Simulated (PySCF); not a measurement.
Vertical excitations of a molecule C3H5NOSi from TDA-CAM-B3LYP/def2-SVPD in PySCF, as energy in eV (oscillator strength): 3.68 (0.001), 5.09 (0.055), 5.59 (0.020), 6.96 (0.018), 7.05 (0.003), 7.26 (0.024), 7.42 (0.059), 7.49 (0.019), 7.54 (0.004), 7.76 (0.010). Lowest triplet (TDA): 3.03 eV. Geometry: PBE0-D3(BJ)/def2-SVP. Other conformers were not sampled.

Which structure fits?
A) O=C[C@H]1N=C[SiH2]1
B) N#CCC(=O)[SiH3]
C) C=C[SiH2]N=C=O
D) O[Si@@H]1C=CC=N1

D, O[Si@@H]1C=CC=N1
